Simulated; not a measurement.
Geometry optimisation, RKS BHLYP/cc-pVDZ.

input.yaml

```yaml
crystal:
  periodic: [false, false, false]
  atoms:
    - { symbol: F, position_ang: [-1.6598, -1.7341, 0.5987] }
    - { symbol: B, position_ang: [-1.63, -0.3902, 1.2061] }
    - { symbol: F, position_ang: [-2.7504, 0.0952, 2.0071] }
    - { symbol: Si, position_ang: [0.0316, 0.7217, 0.9599] }
    - { symbol: C, position_ang: [1.2104, -0.1657, -0.1383] }
    - { symbol: Al, position_ang: [0.5481, -0.2404, -2.0013] }
    - { symbol: H, position_ang: [-0.3912, 1.9981, 0.3585] }
    - { symbol: H, position_ang: [0.5992, 0.98, 2.2737] }
    - { symbol: H, position_ang: [1.39, -1.1658, 0.3088] }
    - { symbol: H, position_ang: [2.163, 0.4112, -0.0818] }
    - { symbol: H, position_ang: [-0.8317, -1.0106, -2.3001] }
    - { symbol: H, position_ang: [1.3978, 0.4454, -3.1572] }
basis:
  gaussian: { orbitals: cc-pVDZ }
hamiltonian:
  xc: { name: BHLYP }
relax:
  f_tol: 0.02
  max_steps: 50
output:
  orbitals: {}
```

Run as:

```bash
$ dft run input.yaml --threads 2 --pin off --max-ram 3072MiB --backend cpu --events-out ev --progress --plain --runs-dir out
```

Q: Where does it end, and by what steps?

A: It did not converge within its limit. The force dipped under the threshold on the way, but the program's further checks kept it going. After 49 steps the energy has fallen by 1.110 eV; H12 moved furthest, 2.72 Å.

| step | energy less start (eV) | largest force component (eV/Å) | accepted |
| --- | --- | --- | --- |
| 0 | 0.0000 | 4.118 | yes |
| 2 | -0.6735 | 2.024 | yes |
| 4 | -0.8876 | 0.372 | yes |
| 6 | -0.8956 | 0.160 | yes |
| 8 | -0.9001 | 0.098 | yes |
| 10 | -0.9007 | 0.033 | yes |
| 12 | -0.9012 | 0.022 | yes |
| 14 | -0.9016 | 0.039 | yes |
| 16 | -0.9017 | 0.082 | no |
| 18 | -0.9027 | 0.069 | yes |
| 20 | -0.9033 | 0.039 | yes |
| 22 | -0.9035 | 0.134 | no |
| 24 | -0.9041 | 0.009 | yes |
| 26 | -0.9049 | 0.069 | yes |
| 28 | -0.9059 | 0.035 | yes |
| 30 | -0.9055 | 0.298 | no |
| 32 | -0.9088 | 0.052 | yes |
| 34 | -0.9121 | 0.156 | yes |
| 36 | -0.9184 | 0.142 | yes |
| 38 | -0.9287 | 0.233 | yes |
| 40 | -0.9622 | 0.183 | yes |
| 42 | -0.9980 | 0.441 | yes |
| 44 | -1.0451 | 0.101 | yes |
| 46 | -1.0853 | 0.480 | yes |
| 48 | -1.0876 | 0.387 | no |
| 49 | -1.1102 | 0.186 | yes |

```xyz
12
Properties=species:S:1:pos:R:3
F -1.438 -1.116 -0.332
B -1.447 -0.551 0.926
F -2.442 -0.963 1.672
Si 0.054 0.788 1.181
C 1.251 0.273 -0.167
Al 0.250 -0.523 -1.695
H -0.539 2.130 0.920
H 0.559 0.762 2.580
H 1.947 -0.474 0.236
H 1.848 1.136 -0.490
H -0.588 0.460 -2.612
H 0.621 -1.978 -2.185
```

Time of the run: 3.4 min on 2 threads of Arm Neoverse V2 (shared host), peak memory 0.29 GiB.
